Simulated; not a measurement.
Results of a calculation; reference values are marked as such.
Charge is removed step by step from the 5f5/2 level of Lr21+, starting from [Hg] 5f(5/2: 2, 7/2: 0). Level of theory: Dirac Kohn-Sham, PBE, spin-unpolarised, spherical densities, finite nucleus; Fermi nuclear charge, rms radius 5.95 fm (estimated from 0.836 A^(1/3) + 0.57 fm) (a radial shooting solver on a logarithmic mesh with Libxc functionals).

\begin{tabular}{lrrr}
removed (e) & E - E(0) (eV) & eigenvalue (eV) & E minus straight line (eV) \\ \hline
0 & 0.000 & -453.76 & 0.000 \\
0.25 & 114.39 & -461.35 & -2.861 \\
0.5 & 230.68 & -468.97 & -3.820 \\
0.75 & 348.88 & -476.63 & -2.870 \\
1 & 469.00 & -484.32 & 0.000 \\
\end{tabular}

Removing the whole electron costs 469.00 eV by Delta-SCF, against 453.76 eV from minus the eigenvalue at the starting occupation. Slater's transition state (half an electron removed) gives 468.97 eV. Integrating minus the eigenvalue over the occupation (Janak's theorem) gives 469.00 eV. The mean slope of the eigenvalue, de/dn, is 30.6 eV per electron. Ionisation energy of Lr21+ in the NIST Atomic Spectra Database: 487 eV (theoretical).

Beside tabulated values, note that spin-unpolarised runs miss the spin-polarisation part of the exchange energy of open shells.

Time and hardware: 5 timed runs behind this needed 0.19 s of wall time each, on one thread (processor not recorded).
